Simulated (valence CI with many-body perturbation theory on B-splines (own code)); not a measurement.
## Energy levels of Cf35+

Method: configuration interaction combined with many-body perturbation theory (CI+MBPT): three valence electrons over a frozen Dirac-Fock core [Kr] 4d10 4f14, radial functions for each j: 9 s, 9 p, 8 d, 6 f, 3 g, 1 h, with the one-electron correlation potential Σ1, the two-electron term Σ2, the three-electron term Σ3, Breit, model QED; selected CI, second order for the rest, scaled by the run's own slope (own B-spline code, finite nucleus).

The last digits are not significant, and no measured levels were compared; by estimate large intervals hold to a few tenths of a per cent, small ones and those within an open d or f shell to about a per cent. The list stops below the first excitations out of the core.

Levels 1 to 7 of 7, with energies above the lowest level, (5s^2 5p1/2) J=1/2. "Leading %" is the weight of the configuration and term that name the level; weights of strongly mixed levels are sums over their largest components and can fall short, so below about 35 % the name and the second component can differ from the true leading terms, or belong to a minority configuration. In the jj column 3d3/2^4 stands for four electrons in 3d with j = 3/2. Lifetimes count E1, E2, E3, M1 and M2 decay at the calculated energies, and are blank where another channel may lead or the interval is too uncertain; long ones can be off by a factor of two.

```csv
No.,Configuration,Term,J,E (eV),Leading %,Second component,Lifetime,g,Leading jj
1,5s2 5p,2P°,1/2,0.00,100,,,0.661,5s^2 5p1/2 (100 %)
2,5s 5p2,4P,1/2,80.17,52,31 % 5s 5p2 2S,28.0 ps,2.117,5s 5p1/2^2 (99 %)
3,5s2 5p,2P°,3/2,110.00,99,,80.4 ns,1.331,5s^2 5p3/2 (99 %)
4,5s 5p2,4P,3/2,180.71,89,8 % 5s 5p2 2D,95.9 ps,1.643,5s 5p1/2 5p3/2 (100 %)
5,5s 5p2,2D,5/2,186.72,61,38 % 5s 5p2 4P,62.9 ps,1.348,5s 5p1/2 5p3/2 (99 %)
6,5s 5p2,2D,3/2,194.37,60,35 % 5s 5p2 2P,1.52 ps,1.006,5s 5p1/2 5p3/2 (97 %)
7,5s 5p2,2P,1/2,195.14,69,30 % 5s 5p2 4P,961 fs,1.271,5s 5p1/2 5p3/2 (99 %)
```

The ionisation energy to 5s2 1S_0 of the next ion comes out as 1302.9 eV (NIST: 1300 ± 60 eV (theoretical)). All 7 levels together are meant to be complete up to 232.17 eV.

Timing: the calculation behind this took 80 s (wall time) on one thread of Intel Xeon Platinum 8488C (Sapphire Rapids). The host was shared with other jobs.
